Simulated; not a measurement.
Reactions of CH$_{3}$ClOSi (`Cl[SiH]1CO1`).

Calculated with an electronic-structure code (gas phase, PBE0-D4/def2-TZVP geometries, no zero-point term in ΔE). CCSD(T)/CBS is the MP2 limit (def2-TZVPP, def2-QZVPP) plus CCSD(T) − MP2 in def2-TZVPP, frozen cores. This one scheme is used for every species. DFT in def2-TZVPP. B3LYP here is the variant with VWN-RPA as its local correlation; programs differ in this. def2 core potentials past Kr. For As, Ga, I, Ti outer-core shells are correlated without core-valence functions, which leaves a few kJ/mol of doubt a bond. Scalar relativity is left out up to krypton. One conformer a species, not always the lowest.

```json
{"reaction": "`Cl[SiH]1CO1` + `C=[CH][AlH][Cl]` → `[Cl][AlH][SiH]1CO1` + `C=CCl`", "CCSD(T)/CBS(def2) (kJ/mol)": "?"}
{"reaction": "`Cl[SiH]1CO1` + `C=C(F)C[SiH3]` → `[SiH3]C[SiH]1CO1` + `C=C(F)Cl`", "CCSD(T)/CBS(def2) (kJ/mol)": "127"}
{"reaction": "`Cl[SiH]1CO1` + `O[SiH2]C(F)F` → `O[SiH2][SiH]1CO1` + `FC(F)Cl`", "CCSD(T)/CBS(def2) (kJ/mol)": "135"}
{"reaction": "`Cl[SiH]1CO1` + `[SiH3]S` → `[SiH3]S[SiH]1CO1` + HCl", "CCSD(T)/CBS(def2) (kJ/mol)": "?"}
{"reaction": "`Cl[SiH]1CO1` + `C[Si@@H]1S[Si@@H]1N` → `C[Si]1(Cl)CO1` + `N[SiH]1[SiH2]S1`", "CCSD(T)/CBS(def2) (kJ/mol)": "?"}
{"reaction": "`Cl[SiH]1CO1` + `[CH3][Ga]([NH2])[SH]` → `N[Si]1(Cl)CO1` + `[CH3][GaH][SH]`", "CCSD(T)/CBS(def2) (kJ/mol)": "-28"}
{"reaction": "`Cl[SiH]1CO1` + `C=C(C)S[SiH3]` → `[SiH3]S[SiH]1CO1` + `C=C(C)Cl`", "CCSD(T)/CBS(def2) (kJ/mol)": "40"}
{"reaction": "`Cl[SiH]1CO1` + `C[SiH2][SiH2][AsH2]` → `[AsH2][SiH]1CO1` + `C[SiH2][SiH2]Cl`", "CCSD(T)/CBS(def2) (kJ/mol)": "11"}
{"reaction": "`Cl[SiH]1CO1` + `[F][Ti]([F])([Cl])[I]` → `I[SiH]1CO1` + `[F][Ti]([F])([Cl])[Cl]`", "CCSD(T)/CBS(def2) (kJ/mol)": "5"}
{"reaction": "`Cl[SiH]1CO1` + H–F → `F[SiH]1CO1` + HCl", "CCSD(T)/CBS(def2) (kJ/mol)": "-39"}
```

Q: Fill in the missing values. (Best estimate.)

A: Computed: `Cl[SiH]1CO1` + `C=[CH][AlH][Cl]` → `[Cl][AlH][SiH]1CO1` + `C=CCl`: +163.6 kJ/mol; `Cl[SiH]1CO1` + `[SiH3]S` → `[SiH3]S[SiH]1CO1` + HCl: +28.2 kJ/mol; `Cl[SiH]1CO1` + `C[Si@@H]1S[Si@@H]1N` → `C[Si]1(Cl)CO1` + `N[SiH]1[SiH2]S1`: -11.4 kJ/mol.

Largest T1 diagnostic: 0.024, for `[F][Ti]([F])([Cl])[Cl]`.

Wall times of runs on species here (2 to 13 atoms): PBE0-D4/def2-TZVPP single point (29 runs), 0.15 to 8.5 s each on 2 to 4 threads; MP2/def2-QZVPP single point (25 runs), 3.5 to 46 s each on 2 to 4 threads, plus one NVIDIA H100 GPU for one of the runs; PBE0-D4/def2-TZVP relaxation (29 runs), 0.65 s to 1.7 min each on 2 to 4 threads, plus one NVIDIA H100 GPU for one of the runs; CCSD(T)/def2-TZVPP single point (29 runs), 0.25 s to 5 min each on 2 to 4 threads, plus one NVIDIA H100 GPU for 2 of the runs. They ran on various AMD EPYC, Arm Neoverse and Intel Xeon processors (where recorded). Some hosts and some GPUs were shared, so the times are rough. The program was a development build.
